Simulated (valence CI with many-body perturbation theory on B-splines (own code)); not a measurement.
The numbers below are computed, except where a source is named.
**Hyperfine factors and g values of Cf XCIV**

Method: valence CI with perturbative core correlation (CI+MBPT): three valence electrons over a frozen Dirac-Fock core [He], a basis of 11 s, 11 p, 10 d, 8 f, 5 g, 2 h functions for each j, with the one-electron correlation potential Σ1 (screened to all orders), the two-electron term Σ2, the three-electron term Σ3, Breit, model QED; selected single and double excitations, second order for the rest, scaled by the run's own slope (own B-spline code, finite nucleus).

The last digits are not significant, and no measured levels were compared; by estimate large intervals hold to a few tenths of a per cent, small ones and those within an open d or f shell to about a per cent.

A/g_I is the dipole constant over the nuclear g factor μ/I (μ in nuclear magnetons, uniformly magnetised nucleus), B/Q the quadrupole constant per barn. Both hold the static response of the core; the bare values leave it out. Large factors of s and p1/2 electrons are usually good to 5 to 10 %; those of open d and f shells near neutrality can be off by tens of per cent, and small factors of p3/2, d and f electrons come from cancelling terms and can be off by a factor of two or in sign, in half-filled shells by more. B is blank for J = 1/2, where it vanishes, and for nearly pure S terms. Energies count from the lowest level.

Levels are named by their leading jj configuration (3d3/2^4 stands for four electrons in 3d with j = 3/2), which in mixed levels can hold well under half, so a name can repeat and another be missing. Letters in brackets count levels of one name in rising energy.

| Level | E (eV) | g | A/g_I (MHz) | A/g_I bare | B/Q (MHz/b) | B/Q bare |
| --- | --- | --- | --- | --- | --- | --- |
| (2s^2 2p1/2) J=1/2 | 0 | 0.566 | 3.72e+07 | 3.71e+07 |  |  |
| (2s 2p1/2^2) J=1/2 | 455 | 1.933 | 1.03e+08 | 1.02e+08 |  |  |
| (2s^2 2p3/2) J=3/2 | 5603 | 1.267 | 2170000 | 2210000 | 4570000 | 4580000 |
| (2s 2p1/2 2p3/2) J=3/2 [a] | 5924 | 1.580 | 2.25e+07 | 2.23e+07 | 3570000 | 3570000 |
| (2s 2p1/2 2p3/2) J=5/2 | 5966 | 1.260 | 2.94e+07 | 2.92e+07 | 4280000 | 4280000 |
| (2s 2p1/2 2p3/2) J=3/2 [b] | 6083 | 0.947 | -76800 | 71300 | 2120000 | 2120000 |
| (2s 2p1/2 2p3/2) J=1/2 | 6085 | 1.276 | -4.33e+07 | -4.28e+07 |  |  |
| (2p1/2^2 2p3/2) J=3/2 | 6546 | 1.273 | 2040000 | 2140000 | 4480000 | 4490000 |
| (2s 2p3/2^2) J=5/2 | 11547 | 1.390 | 2.25e+07 | 2.23e+07 | 282000 | 283000 |
| (2s 2p3/2^2) J=1/2 | 11712 | 1.892 | 1.04e+08 | 1.03e+08 |  |  |
| (2s 2p3/2^2) J=3/2 | 11713 | 1.140 | -1.82e+07 | -1.79e+07 | -233000 | -233000 |
| (2p1/2 2p3/2^2) J=3/2 | 12070 | 1.408 | -5010000 | -4860000 | 115000 | 115000 |
| (2p1/2 2p3/2^2) J=5/2 | 12088 | 1.127 | 9140000 | 9180000 | -9970 | -9980 |
| (2p1/2 2p3/2^2) J=1/2 | 12180 | 0.566 | 3.74e+07 | 3.73e+07 |  |  |
| (2p3/2^3) J=3/2 | 17744 | 1.263 | 2080000 | 2180000 | -4620000 | -4620000 |
| (2s^2 3s) J=1/2 | 21268 | 1.961 | 3.06e+07 | 3.04e+07 |  |  |
| (2s^2 3p1/2) J=1/2 | 21410 | 0.633 | 1.15e+07 | 1.15e+07 |  |  |
| (2s 2p1/2 3s) J=1/2 [a] | 21571 | 2.342 | 6.14e+07 | 6.08e+07 |  |  |
| (2s 2p1/2 3s) J=3/2 | 21605 | 1.482 | 5.73e+07 | 5.68e+07 | -181000 | -182000 |
| (2s 2p1/2 3s) J=1/2 [b] | 21660 | 0.613 | 5.29e+07 | 5.26e+07 |  |  |
| (2s 2p1/2 3p1/2) J=1/2 [a] | 21689 | 0.222 | -3840000 | -3630000 |  |  |
| (2s 2p1/2 3p1/2) J=3/2 | 21721 | 1.037 | 5.10e+07 | 5.06e+07 | -174000 | -174000 |
| (2s 2p1/2 3p1/2) J=1/2 [b] | 21805 | 1.852 | 1.05e+08 | 1.04e+08 |  |  |
| (2p1/2^2 3s) J=1/2 | 22100 | 1.964 | 3.01e+07 | 2.98e+07 |  |  |
| (2p1/2^2 3p1/2) J=1/2 | 22206 | 0.624 | 1.17e+07 | 1.16e+07 |  |  |
| (2s^2 3p3/2) J=3/2 | 23065 | 1.305 | 676000 | 694000 | 1490000 | 1490000 |
| (2s^2 3d3/2) J=3/2 | 23144 | 0.771 | 425000 | 426000 | 292000 | 293000 |
| (2s 2p1/2 3p3/2) J=3/2 [a] | 23367 | 1.374 | 4290000 | 4260000 | 1470000 | 1470000 |
| (2s 2p1/2 3p3/2) J=5/2 | 23403 | 1.279 | 2.85e+07 | 2.82e+07 | 1300000 | 1300000 |
| (2s 2p1/2 3p3/2) J=3/2 [b] | 23412 | 1.217 | 1.57e+07 | 1.56e+07 | 443000 | 444000 |
| (2s 2p1/2 3p3/2) J=1/2 | 23417 | 1.345 | -4.60e+07 | -4.56e+07 |  |  |
| (2s 2p1/2 3d3/2) J=3/2 [a] | 23432 | 0.580 | -7750000 | -7630000 | 280000 | 281000 |
| (2s 2p1/2 3d3/2) J=5/2 | 23468 | 0.963 | 2.85e+07 | 2.83e+07 | 122000 | 124000 |
| (2s 2p1/2 3d3/2) J=3/2 [b] | 23489 | 1.092 | 2.72e+07 | 2.69e+07 | 194000 | 194000 |
| (2s 2p1/2 3d3/2) J=1/2 | 23494 | 0.454 | -4.65e+07 | -4.61e+07 |  |  |
| (2s^2 3d5/2) J=5/2 | 23535 | 1.174 | 384000 | 382000 | 311000 | 313000 |
| (2s 2p1/2 3d5/2) J=5/2 [a] | 23829 | 1.282 | 5910000 | 5840000 | 296000 | 298000 |
| (2p1/2^2 3p3/2) J=3/2 | 23864 | 1.221 | -1.27e+07 | -1.26e+07 | 864000 | 865000 |
| (2s 2p1/2 3d5/2) J=7/2 | 23864 | 1.193 | 2.03e+07 | 2.02e+07 | 114000 | 116000 |
| (2s 2p1/2 3d5/2) J=5/2 [b] | 23879 | 1.069 | 2490000 | 2500000 | 371000 | 372000 |

Time and hardware: the run behind this took 52 s on one thread of Intel Xeon 6975P-C (Granite Rapids). The host was shared with other jobs, which can slow a run.
